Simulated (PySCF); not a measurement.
Fill in the blanks.

Furfural, C₅H₄O₂.
SMILES: `O=Cc1ccco1`

Conformer (atom-mapped SMILES and torsion angles): `[O:1]=[CH:2][c:3]1[cH:4][cH:5][cH:6][o:7]1`: O1–C2–C3–C4 0°.

```tsv
property	level	value
point group	PBE0-D3(BJ)/def2-SVP	?
rotational constants A, B, C	PBE0-D3(BJ)/def2-SVP	?
dipole moment	PBE0/pcSseg-1	?
HOMO energy	PBE0/pcSseg-1	-7.31 eV
LUMO energy	PBE0/pcSseg-1	-1.82 eV
13C chemical shifts (computed TMS as zero) by class	GIAO PBE0/pcSseg-1	?
1H chemical shifts (computed TMS as zero) by class	GIAO PBE0/pcSseg-1	9.75 (1 H), 7.52 (1 H), 7.50 (1 H), 6.75 (1 H) ppm
isotropic shieldings of nuclei other than C and H, by class	GIAO PBE0/pcSseg-1	-310 (1 O), 26 (1 O) ppm
largest of the computed one-bond spin–spin couplings (means over like bonds)	B3LYP/pcJ-1, spin–dipole term left out	13C–1H +212.7, 13C–1H +190.0, 13C–1H +186.9, 13C–1H +181.9, 13C–13C +78.4, 13C–13C +73.3, 13C–13C +72.0, 13C–13C +56.6 Hz
```

Gas-phase values; electronic properties from PySCF, density fitting. Isolated species at its PBE0-D3(BJ)/def2-SVP geometry (one conformer only).

(1) The point group?

(2) What are the rotational constants A, B, C?

(3) The 13C chemical shifts (computed TMS as zero) by class?

(4) Give the dipole moment.

Results:

(1) Cs.

(2) 8.243, 2.057, 1.646 GHz.

(3) 181.1 (1 C), 157.6 (1 C), 150.9 (1 C), 121.3 (1 C), 118.4 (1 C) ppm.

(4) 3.60 D.

With B = h/(8π²I), that is 505.379 GHz u Å² over I, the principal moments of inertia are 61.3, 245.7 and 307.0 u Å² (most abundant isotopes); the inertial defect Ic − Ia − Ib is 0.0 u Å² (zero for a rigid planar frame, negative otherwise). The rotational constants make it an asymmetric top with κ = (2B − A − C)/(A − C) = -0.88, nearer the prolate limit (−1). A dipole of 3.60 D is allowed in Cs, and pure rotational transitions are dipole-allowed.

Wall times with 11 atoms in the input: PBE0/pcSseg-1 NMR shielding, 8.9 s; B3LYP/pcJ-1 indirect spin-spin coupling, 16 s; PBE0-D3(BJ)/def2-SVP geometry optimisation, 33 s. They ran on one thread (processor not recorded). The times give a sense of scale, and aren't a controlled comparison.
